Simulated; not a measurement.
Consider the cleavage of the Si–Si bond: `C[SiH]([SiH3])[NH][AlH2]` + `[SiH3][GaH][SH]` → `[SiH3][S][GaH][SiH3]` + `C[SiH2][NH][AlH2]`.

Gas-phase electronic energies from the program, PBE0-D4/def2-TZVP geometries. CBS: MP2 limit from def2 TZ/QZ plus the TZ coupled-cluster correction, frozen cores. For Ga outer-core shells are correlated without core-valence functions, which leaves a few kJ/mol of doubt a bond. Scalar relativity is left out up to krypton. Each species was taken in one conformer, which may not be the lowest.

| species | CCSD(T)/CBS(def2) energy (Eh) |
| --- | --- |
| `C[SiH]([SiH3])[NH][AlH2]` | -919.00261 |
| `[SiH3][GaH][SH]` | -2613.82650 |
| `[SiH3][S][GaH][SiH3]` | -2904.12965 |
| `C[SiH2][NH][AlH2]` | -628.72397 |

Problem. Work out ΔE.

Solution. ΔE = (-2904.12965) + (-628.72397) − (-919.00261) − (-2613.82650) = -0.02451 Eh = -64.4 kJ/mol.

Largest T1 diagnostic among the species: 0.014.

From PBE to PBE0 (25 % exact exchange), in def2-TZVPP and without D4, ΔE moves by −6.0 kJ/mol.

Wall times of runs on species here: PBE0-D4/def2-TZVP vibrational analysis (2 runs), 2.4 to 2.5 min each. They ran on 2 to 4 threads of Arm Neoverse V2 or Intel Xeon Platinum 8259CL. Shared hosts; development build.
